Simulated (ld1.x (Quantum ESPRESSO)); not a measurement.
# How hard is this zirconium (Zr) TM potential?

Zr, norm-conserving Troullier–Martins (Kleinman–Bylander form), made with ld1.x (Quantum ESPRESSO) 7.5 (PBE, scalar-relativistic). Core [Kr], reference 4d3 5s1 5p0. Waves: 5p (bound, empty): rc 3.80 bohr; 4d (bound): rc 2.85 bohr; 4f channel at 0.3 Ry: rc 4.10 bohr; 5s (bound): rc 2.40 bohr. Local part: the s channel. Core correction: none.

The pseudo-atom Hamiltonian at the reference potential is diagonalised in spherical Bessel functions j_l(qr) that vanish at 20 bohr, with q² up to the cutoff. All-electron valence levels (Ry): 5p -0.0864, 4d -0.1715, 5s -0.2824.

**Question.** How do the lowest levels (Ry) of each channel move with the cutoff, and are there ghosts?

**Answer.**

```csv
cutoff (Ry),p #1,d #1,f #1,s #1,s #2,Σ f·Δε (mRy)
8,-0.0863,-0.0027,0.0969,-0.2738,0.0024,514.9
12,-0.0863,-0.0970,0.0969,-0.2807,0.0011,225.1
18,-0.0863,-0.1646,0.0969,-0.2813,0.0010,22.0
21,-0.0863,-0.1698,0.0969,-0.2818,0.0009,5.9
30,-0.0863,-0.1715,0.0969,-0.2822,0.0008,0.3
40,-0.0863,-0.1715,0.0969,-0.2823,0.0008,0.1
400,-0.0863,-0.1715,0.0969,-0.2824,0.0008,0.0
```

Result: no extra level below or beside the all-electron valence levels (p, d, f, s tested); 10 mRy is reached at 21 Ry and 1 mRy at 30 Ry.

The run behind this took 2.1 s on one thread (processor not recorded).
